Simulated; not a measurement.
Reactions of C$_{2}$H$_{2}$AlF, SMILES `C#[C][AlH][F]`.

Program: an electronic-structure code. Geometries: PBE0-D4/def2-TZVP. ΔE: electronic, gas phase. CCSD(T)/CBS is the MP2 limit (def2-TZVPP, def2-QZVPP) plus CCSD(T) − MP2 in def2-TZVPP, frozen cores. This one scheme is used for every species. DFT in def2-TZVPP. B3LYP here is the variant with VWN-RPA as its local correlation; programs differ in this. For Br outer-core shells are correlated without core-valence functions, which leaves a few kJ/mol of doubt a bond. Scalar relativity is left out up to krypton. One conformer a species, not always the lowest.

```csv
reaction,PBE0-D4 (kJ/mol),ωB97M-V (kJ/mol),MP2/CBS(def2) (kJ/mol),B3LYP-D4 (kJ/mol)
`C#[C][AlH][F]` + `FC[SiH3]` → `[F][AlH][CH](F)[SiH3]` + `C#C`,69,69,75,70
`C#[C][AlH][F]` + `C=C(O)[SiH3]` → `C=C([SiH3])[O][AlH][F]` + `C#C`,-69,-74,-75,-78
`C#[C][AlH][F]` + `[NH2][Al]([OH])[SH]` → `[OH][Al]([SH])[AlH][F]` + `C#CN`,165,199,215,185
`C#[C][AlH][F]` + `[SiH3]S` → `C#CS[SiH3]` + `[F][AlH2]`,92,101,99,95
`C#[C][AlH][F]` + CH₃SH → `C[S][AlH][F]` + `C#C`,-49,-45,-48,-45
`C#[C][AlH][F]` + HBr → `[F][AlH][Br]` + `C#C`,-101,-101,-105,-97
`C#[C][AlH][F]` + NH₃ → `C#CN` + `[F][AlH2]`,107,117,132,112
```

Q: Give the CCSD(T)/CBS values in the same order. (Estimate.)

A: Computed: 73, -74, 202, 105, -46, -101, 130 kJ/mol.

Largest T1 diagnostic: 0.013, for `C#[C][AlH][F]`.

Wall-clock times of runs on species here (2 to 12 atoms): PBE0-D4/def2-TZVPP single point (17 runs), 0.3 to 5.5 s each; PBE0-D4/def2-TZVP vibrational analysis (15 runs), 3 s to 2.9 min each. They ran on 2 to 4 threads of various AMD EPYC, Arm Neoverse and Intel Xeon processors (where recorded). Some hosts were shared, so the times are rough. The program was a development build.
